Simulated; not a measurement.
Total energies of InH2(CF3) (CH2F3In) from the program at PBE0-D4/def2-TZVPD, gas phase (1 Eh = 27.2114 eV = 2625.5 kJ/mol). The reference geometry is relaxed at PBE0-D4/def2-SVP.

```xyz
7

In   -0.8332   -0.7998    0.5304
H    -2.3466   -0.9774   -0.2744
H    -0.3160   -1.6298    1.9493
C     0.6202    0.6188   -0.3854
F     0.0295    1.6570   -1.0014
F     1.3621   -0.0108   -1.3193
F     1.4839    1.1419    0.5009
```

```csv
state,geometry,energy (Eh)
charge 0 singlet,reference,-528.76410
charge -1 doublet,reference,-528.79073
free In atom (doublet),–,-190.11403
free H atom (doublet),–,-0.50104
free C atom (triplet),–,-37.80543
free F atom (doublet),–,-99.67703
```

In the def2 sets In takes a core potential; there is no spin–orbit coupling.

(1) Work out the vertical electron affinity, to the doublet.

(2) What is the binding energy per atom against free atoms?

(1) E(charge 0 singlet) − E(charge -1 doublet) = -528.76410 − (-528.79073) = 0.02663 Eh = 0.72 eV.

(2) Atoms: 1 × (-190.11403) + 2 × (-0.50104) + 1 × (-37.80543) + 3 × (-99.67703) = -527.95263 Eh. Binding: -527.95263 − (-528.76410) = 0.81147 Eh = 22.08 eV, or 3.15 eV for each of 7 atoms (no zero-point energy, no counterpoise term).

At PBE0-D4/def2-TZVPD the highest occupied level of the charge -1 doublet lies above zero (up to 0.91 eV). By energy differences its removal costs 0.72 eV (vertical, to the charge 0 singlet, at PBE0-D4/def2-TZVPD); a positive level beside a positive removal energy at the same level points to self-interaction error.

Time and hardware: of two timed runs behind this (PBE0-D4/def2-TZVPD single point; inputs of 7 atoms), the shorter needed 2.4 s of wall time and the longer 5.5 s, on 4 threads of Arm Neoverse V2. Launch command: `dft run in.yaml --threads 4 --pin off --events-out ev --progress --plain --max-ram 3916MiB`. The hosts were shared, so the times are rough. The program was a development build.
